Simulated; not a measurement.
`CB(Cl)Cl` + silanol → `[SiH3]OB(Cl)Cl` + CH₄ at 600 K and 1 bar (ligand exchange at a B–C bond).

Gas-phase electronic energies from the program, PBE0-D4/def2-TZVP geometries. CCSD(T)/CBS is the MP2 limit (def2-TZVPP, def2-QZVPP) plus CCSD(T) − MP2 in def2-TZVPP, frozen cores. This one scheme is used for every species. Each species was taken in one conformer, which may not be the lowest.

```tsv
species	CCSD(T)/CBS energy (Eh)	H − E (kJ/mol)	S (J/(mol·K))
`CB(Cl)Cl`	-984.30310	157.1	383.0
`O[SiH3]`	-366.69042	135.7	307.9
`[SiH3]OB(Cl)Cl`	-1310.57934	153.5	439.2
CH₄	-40.46206	140.4	215.7
```

H − E and S are ideal-gas, rigid-rotor, harmonic terms from PBE0-D4/def2-TZVP, for one conformer and one mirror image of each species. 1 Eh = 2625.50 kJ/mol, R = 8.31446 J/(mol·K).

**Question.** By hand: ΔE, ΔH, ΔS and ΔG.

**Answer.** ΔE = (-1310.57934) + (-40.46206) − (-984.30310) − (-366.69042) = -0.04788 Eh = -125.7 kJ/mol. Δ(H − E) = 153.5 + 140.4 − 157.1 − 135.7 = 1.1, so ΔH = -124.6 kJ/mol. ΔS = 439.2 + 215.7 − 383.0 − 307.9 = -36.0 J/(mol·K). ΔG = -124.6 − 600 × (-36.0)/1000 = -103.0 kJ/mol.

**Question.** By hand: the equilibrium constant, and the temperature at which ΔG would vanish if ΔH and ΔS stayed fixed.

**Answer.** log₁₀ K = −ΔG/(RT ln 10) = 9.0. ΔG = 0 at ΔH/ΔS = 3461 K, far beyond where these terms or the molecules hold.

ΔH outweighs TΔS. A doubt of 5 kJ/mol in ΔE shifts log₁₀ K by 0.4 here. Other conformers and mirror images would add mixing entropy, several J/(mol·K) or more a flexible species. Modes under 60 cm⁻¹, often nearly free rotors, make the harmonic entropy too high. These are equilibria of isolated gas molecules and say nothing of rates. Largest T1 diagnostic: 0.012 (customary marks: 0.02 for closed shells, 0.045 for open ones).

Wall times of runs on species here (5 to 8 atoms): PBE0-D4/def2-TZVPP single point (4 runs), 0.25 to 2.9 s each; MP2/def2-QZVPP single point (3 runs), 4.3 to 14 s each; CCSD(T)/def2-TZVPP single point (4 runs), 0.55 to 86 s each; PBE0-D4/def2-TZVP vibrational analysis (4 runs), 1.7 s to 1.7 min each. They ran on 2 to 4 threads of Arm Neoverse V1 or Arm Neoverse V2 (where recorded). Some hosts were shared, and the program was a development build.
